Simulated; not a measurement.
The gradient vanishes at this geometry of [Al(Me)2H]+ (point group Cs).

```xyz
10

Al     0.1842    -0.2202    -1.2873
C     -0.4540    -1.5751     0.4058
H     -0.1553    -2.5001    -0.0863
H     -1.5008    -1.2767     0.3176
H      0.0553    -1.3269     1.3297
C      0.0680     1.6857    -0.0773
H      0.6134     2.2960    -0.7963
H      0.5176     1.5653     0.9014
H     -1.0227     1.7096    -0.1256
H      1.6943    -0.3575    -0.5817
```
Charge +1, spin multiplicity 4.

Question: Is this stationary point a minimum or a saddle point for PBE0/def2-TZVP, unrestricted as run? Give the evidence from the Hessian.

Answer: Minimum. Vibrational wavenumbers (cm⁻¹): 81, 112, 130, 258, 271, 418 (the lowest ones). At this level the state lies 2.87 eV above the end found at multiplicity 2. At this point <S²> = 3.76.
